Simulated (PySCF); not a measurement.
B2Cl3, charge +1, singlet, geometry from GFN2-xTB (a state made from the parent by changing its charge); SVWN5/3-21G (PySCF).

The PySCF input:
```python
from pyscf import gto, scf, dft

mol = gto.Mole()
mol.atom = '''
    Cl    2.49847408   -0.10345395   -0.02546910
    B     0.96574237   -0.36792660   -0.02108770
    B    -0.64549359   -0.30433388   -0.00477006
    Cl   -0.54010773    1.47254949    0.05522401
    Cl   -2.05255717   -1.17137187   -0.02214968
'''
mol.basis = '3-21g'
mol.charge = 1
mol.verbose = 4
mol.build()

mf = dft.RKS(mol)
mf.xc = 'lda,vwn'
mf.kernel()
```

**Question.** What does PySCF print? Leave out banner, timings and long lists.

**Answer.** 
```
PySCF version 2.14.0

[INPUT] verbose = 4
[INPUT] num. atoms = 5
[INPUT] num. electrons = 60
[INPUT] charge = 1
[INPUT] spin (= nelec alpha-beta = 2S) = 0
[INPUT] symmetry False subgroup None
[INPUT] Mole.unit = angstrom
[INPUT] Symbol           X                Y                Z      unit          X                Y                Z       unit  Magmom
[INPUT]  1 Cl     2.498474080000  -0.103453950000  -0.025469100000 AA    4.721431740525  -0.195499632004  -0.048129623639 Bohr   0.0
[INPUT]  2 B      0.965742370000  -0.367926600000  -0.021087700000 AA    1.824988586188  -0.695280507942  -0.039849977597 Bohr   0.0
[INPUT]  3 B     -0.645493590000  -0.304333880000  -0.004770060000 AA   -1.219806100262  -0.575107683626  -0.009014106998 Bohr   0.0
[INPUT]  4 Cl    -0.540107730000   1.472549490000   0.055224010000 AA   -1.020655687461   2.782715240968   0.104358254400 Bohr   0.0
[INPUT]  5 Cl    -2.052557170000  -1.171371870000  -0.022149680000 AA   -3.878770906312  -2.213572024320  -0.041856828947 Bohr   0.0

nuclear repulsion = 264.74856141308
number of shells = 31
number of NR pGTOs = 111
number of NR cGTOs = 57
basis = 3-21g
ecp = {}

******** <class 'pyscf.dft.rks.RKS'> ********
method = RKS
initial guess = minao
damping factor = 0
level_shift factor = 0
DIIS = <class 'pyscf.scf.diis.CDIIS'>
diis_start_cycle = 1
diis_space = 8
diis_damp = 0
SCF conv_tol = 1e-09
SCF conv_tol_grad = None
SCF max_cycles = 50
direct_scf = True
direct_scf_tol = 1e-13
XC library pyscf.dft.libxc version 7.1.2
    S. Lehtola, C. Steigemann, M. J. T. Oliveira, and M. A. L. Marques,  SoftwareX 7, 1–5 (2018)
XC functionals = lda,vwn
    P. A. M. Dirac,  Math. Proc. Cambridge Philos. Soc. 26, 376 (1930)
    F. Bloch,  Z. Phys. 57, 545 (1929)
    S. H. Vosko, L. Wilk, and M. Nusair,  Can. J. Phys. 58, 1200 (1980)
radial grids:
    Treutler-Ahlrichs [JCP 102, 346 (1995); DOI:10.1063/1.469408] (M4) radial grids

becke partition: Becke, JCP 88, 2547 (1988); DOI:10.1063/1.454033
pruning grids: <function nwchem_prune>
grids dens level: 3
symmetrized grids: False
atomic radii adjust function: <function treutler_atomic_radii_adjust>
small_rho_cutoff = 0
Set gradient conv threshold to 3.16228e-05
Initial guess from minao.
tot grids = 84736
init E= -1418.35817245489
  HOMO = -0.325279113467187  LUMO = -0.178810264145787  gap/eV = 3.98562
cycle= 1 E= -1418.06727248436  delta_E= 0.291  |g|= 0.313  |ddm|= 3.16
  HOMO = -0.485493518410694  LUMO = -0.440445936181202  gap/eV = 1.22581
cycle= 2 E= -1417.85022746896  delta_E= 0.217  |g|= 0.904  |ddm|= 2.75
  HOMO = -0.502011747487243  LUMO = -0.400337914106049  gap/eV = 2.76669
cycle= 3 E= -1418.10873392187  delta_E= -0.259  |g|= 0.0685  |ddm|= 1.59
  HOMO = -0.500379787824902  LUMO = -0.390845686364593  gap/eV = 2.98057
cycle= 4 E= -1418.10878570577  delta_E= -5.18e-05  |g|= 0.0681  |ddm|= 0.247
  HOMO = -0.498014665010735  LUMO = -0.390168615356621  gap/eV = 2.93464
cycle= 5 E= -1418.11043172855  delta_E= -0.00165  |g|= 0.011  |ddm|= 0.11
  HOMO = -0.498352067126261  LUMO = -0.390405760062895  gap/eV = 2.93737
cycle= 6 E= -1418.11046055909  delta_E= -2.88e-05  |g|= 0.00439  |ddm|= 0.0208
  HOMO = -0.498711878568192  LUMO = -0.390474236731882  gap/eV = 2.94530
cycle= 7 E= -1418.11046714114  delta_E= -6.58e-06  |g|= 0.000511  |ddm|= 0.00652
  HOMO = -0.498699062381296  LUMO = -0.390403583410352  gap/eV = 2.94687
cycle= 8 E= -1418.1104672408  delta_E= -9.97e-08  |g|= 0.000129  |ddm|= 0.00134
  HOMO = -0.498685417000777  LUMO = -0.390401899563155  gap/eV = 2.94654
cycle= 9 E= -1418.11046724707  delta_E= -6.28e-09  |g|= 2.69e-05  |ddm|= 0.000308
  HOMO = -0.498687452983252  LUMO = -0.390402727851708  gap/eV = 2.94658
cycle= 10 E= -1418.11046724733  delta_E= -2.56e-10  |g|= 1.81e-06  |ddm|= 5.16e-05
  HOMO = -0.498687366710253  LUMO = -0.39040272261099  gap/eV = 2.94658
Extra cycle  E= -1418.11046724732  delta_E= 7.73e-12  |g|= 5.12e-06  |ddm|= 1.27e-05
converged SCF energy = -1418.11046724732
```
